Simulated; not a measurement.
Values are calculated unless marked as measured or tabulated.
Problem. Lr2.75+, 100.25 electrons, occupied as [Hg] 5f14 7s2 6p(up 2.25, down 2) (fractional occupations, a model configuration). Level of theory: scalar-relativistic Kohn-Sham, r2SCAN, spin-polarised, spherical densities, finite nucleus; meta-GGA in the generalised Kohn-Sham scheme; Fermi nuclear charge, rms radius 5.95 fm (estimated from 0.836 A^(1/3) + 0.57 fm) (a radial shooting solver on a logarithmic mesh with Libxc functionals). Some entries of the table are withheld. Estimate them.

| orbital | occ. | eigenvalue (hartree) | <1/r> (bohr^-1) |
|---|---|---|---|
| 1s up | 1 | -5657.238 | 153.0 |
| 1s down | 1 | -5657.237 | 153.0 |
| 2s up | 1 | -1109.396 | 36.17 |
| 2s down | 1 | -1109.395 | 36.17 |
| 2p up | 3 | -878.8298 | 27.99 |
| 2p down | 3 | -878.8294 | 27.99 |
| 3s up | 1 | -291.3377 | 13.15 |
| 3s down | 1 | -291.3375 | 13.15 |
| 3p up | 3 | -228.7523 | 10.91 |
| 3p down | 3 | -228.7522 | 10.91 |
| 3d up | 5 | -183.6381 | 9.950 |
| 3d down | 5 | -183.6379 | 9.950 |
| 4s up | 1 | -80.09686 | 5.760 |
| 4s down | 1 | -80.09627 | 5.760 |
| 4p up | 3 | -59.71046 | 4.896 |
| 4p down | 3 | -59.70989 | 4.896 |
| 4d up | 5 | -42.42876 | 4.405 |
| 4d down | 5 | -42.42812 | 4.405 |
| 4f up | 7 | -25.31993 | 4.059 |
| 4f down | 7 | -25.31934 | 4.059 |
| 5s up | 1 | -19.67781 | 2.668 |
| 5s down | 1 | -19.67612 | 2.667 |
| 5p up | 3 | -13.13113 | 2.250 |
| 5p down | 3 | -13.13004 | 2.250 |
| 5d up | 5 | -7.12034 | 1.899 |
| 5d down | 5 | -7.11904 | 1.899 |
| 6s up | 1 | -3.82196 | (1) |
| 6s down | 1 | -3.81088 | (2) |
| 6p up | 2.25 | -2.24283 | 0.8921 |
| 6p down | 2 | -2.23015 | 0.8918 |
| 5f up | 7 | -1.62367 | (3) |
| 5f down | 7 | -1.61954 | (4) |
| 7s up | 1 | -0.99063 | 0.4610 |
| 7s down | 1 | -0.98989 | 0.4601 |

Solution. 
(1) 6s up <1/r> (bohr^-1): 1.148
(2) 6s down <1/r> (bohr^-1): 1.150
(3) 5f up <1/r> (bohr^-1): 1.371
(4) 5f down <1/r> (bohr^-1): 1.373

Run time: the run behind this took 0.42 s of wall time on one thread (processor not recorded).
